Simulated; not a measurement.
Question: Name a neutral molecule of C, O, Si and H with HOMO–LUMO gap (B3LYP/def2-TZVPP) between 7.15 and 7.45 eV and ideal-gas entropy at 298 K and 1 bar (rigid rotor, harmonic PBE0-D4/def2-TZVP) between 333 and 349 J/(mol·K) (PBE0-D4/def2-TZVP geometry).

Answer: `OC([SiH3])[SiH3]` (7.37 eV, 347 J/(mol·K)); `C[Si]1(C)CO1` (7.32 eV, 344 J/(mol·K)). Other molecules can fit too; these were computed, each in one conformer that needn't be the lowest.

B3LYP here is the variant with VWN-RPA as its local correlation; programs differ in this.

Wall-clock times of runs on species here: PBE0-D4/def2-TZVP vibrational analysis (2 runs), 99 s to 5.2 min each. They ran on 4 threads of Arm Neoverse N1 or Intel Xeon Platinum 8488C. Shared hosts; development build.
